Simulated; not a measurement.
Starting geometry of a relaxation: ZrCl2(OH) (intended: SMILES [OH][Zr]([Cl])[Cl]), torsions set: Cl2-Zr1-O4-H5 = 60 deg.

```xyz
5

Zr    -0.2726     0.2424    -0.1627
Cl    -2.1209    -1.0432    -0.3125
Cl    -0.6240     2.0792    -1.4345
O      1.1546    -0.3377     0.8363
H      1.8628    -0.9408     1.0733
```
Charge 0, spin multiplicity 2.

Method: B3LYP (VWN5)/def2-TZVP with def2 ECPs, unrestricted.

After 11 energy evaluations the energy has fallen by 45.7 kJ/mol and the intended bonds are there. The end point (C2v): minimum. The Zr–O–H unit has become linear, so the set torsion is no longer defined.

Final geometry:
```xyz
5

Zr    -0.4057     0.1497    -0.2402
Cl    -2.3209    -1.2445    -0.2388
Cl    -0.3715     2.2368    -1.3601
O      1.1566    -0.4266     0.6869
H      1.9413    -0.7155     1.1521
```

At the end point <S²> = 0.75. Spin–orbit coupling is left out, which matters for heavy atoms. The multiplicity was held at 2; other spin states were not compared, and one may lie lower. Bonds are judged by distance (1.2 times the sum of covalent radii, 1.32 for bridging hydrogen, 1.5 where pieces are held stiffly; atoms across a flat four-ring of two O, N, S or halogen bridges, and doubly bridged s-block atoms, are not joined).
